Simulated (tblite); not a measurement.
Species: C₅H₁₀Se.
SMILES with atom numbers: `[CH2:1]=[CH:2][C@H:3]([SeH:4])[CH2:5][CH3:6]` (hydrogens: H7, H8 on C1; H9 on C2; H10 on C3; H11 on Se4; H12, H13 on C5; H14, H15, H16 on C6)

Computed with GFN2-xTB (tblite), gas phase: nudged elastic band of 9 images (0 to 8), spring 0.2 eV/Å², climbing image at the end, force threshold 0.05 eV/Å. No saddle search or frequency run followed, so the top image need not be a first-order saddle, and its height can exceed the method's true barrier by a kcal/mol or more.

The band describes a rotation about C3–C5 (sp3 carbon bound to selenium, chain CH2 carbon), followed by the dihedral Se4–C3–C5–C6, from the optimised start (175°) to a second optimised geometry at -64°.

**Question.** Give the energy profile along the converged band.

**Answer.** 
```tsv
image	dihedral (°)	E (kcal/mol)	C3–C5 (Å)	Se4···C6 (Å)	largest true force (eV/Å)
0	175	0.00	1.522	4.31	0.01
1	-170	0.48	1.525	4.31	0.05
2	-156	1.92	1.531	4.29	0.06
3	-142	3.60	1.537	4.23	0.06
4	-126	4.58	1.541	4.13	0.04
5	-110	4.35	1.540	3.97	0.04
6	-94	3.13	1.535	3.77	0.05
7	-78	1.77	1.530	3.56	0.05
8	-64	1.13	1.527	3.39	0.01
```

Barriers of this band. The top is image 4 at -126°: 4.58 kcal/mol forward and 3.45 kcal/mol back; the end lies 1.13 kcal/mol above the start. The central bond is 0.019 Å longer at the top than at the start.

**Question.** What rate follows at 298 K for crossing this barrier forward?

**Answer.** Taking the electronic barrier for the free energy of activation (no zero-point or entropy terms, transmission 1), rate = (kT/h)·exp(−ΔE/kT) ≈ 3 × 10^9 s⁻¹, whose inverse is 4 × 10^-10 s. An error of 1 kcal/mol in the barrier changes this by a factor of 5, and the method and the loose band can each miss by that much or more.

**Question.** How would the two end points share their population at 298 K, from these energies alone?

**Answer.** exp(−ΔE/kT) with ΔE = 0.049 eV gives 0.15 for the higher one (end) against 1 for the lower, without vibrational, rotational or degeneracy terms. GFN2-xTB can put conformers this close in the wrong order.

The cost below is that of the whole band run. On an INTEL XEON PLATINUM 8581C at 2.10 GHz with one thread, shared host, this took 2.1 s and 0.18 GiB of memory at its peak.

Hardware used: one thread of Intel Xeon Platinum 8581C. The machine was shared with other jobs.
